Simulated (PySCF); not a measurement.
H₃N, charge +1, doublet, at a GFN2-xTB geometry (a state made from the parent by changing its charge; the spin is typed, not shown lowest); B3LYP/def2-SVPD, TDA run with PySCF.

Starting point, a job that works:

The PySCF input:
```python
from pyscf import gto, scf, dft, tdscf

mol = gto.M(
    atom='''
N     0.00000000   -0.00000000    0.00000000
H     0.01502573    1.02772160   -0.01944823
H     0.88265094   -0.52673581    0.01709961
H    -0.89767667   -0.50098579    0.00234863
''',
    basis='def2-svpd',
    charge=1,
    spin=1,
    verbose=4,
)

mf = dft.UKS(mol)
mf.xc = 'b3lyp'
mf.kernel()
td = mf.TDA()
td.nstates = 5
td.kernel()
td.analyze()
```

It converges to -56.14933 Eh.

Edit:
```diff
 td.nstates = 5
+td.max_cycle = 1
 td.kernel()
```

Question: What does the program do after this edit?

Answer: td.max_cycle is too small. The run doesn't converge: `TD-SCF states [0, 1, 2, 3, 4] not converged.`.

Edit:
```diff
 td = mf.TDA()
-td.nstates = 5
+td.nstate = 5
 td.kernel()
```

Question: What happens when this is run?

Answer: td.nstate is no attribute, so the default of three states ran. The run ends without an error and gives excitation energies of 6.91, 6.91, 11.12 eV, where the correct input gives 6.91, 6.91, 11.12, 13.18, 13.18 eV.

Edit:
```diff
 mf.kernel()
-td = mf.TDA()
+td = mf.TDDFT_TDA()
 td.nstates = 5
```

Question: What does the program do after this edit?

Answer: The class name is misspelt. The run stops with an error: `AttributeError: 'UKS' object has no attribute 'TDDFT_TDA'`.
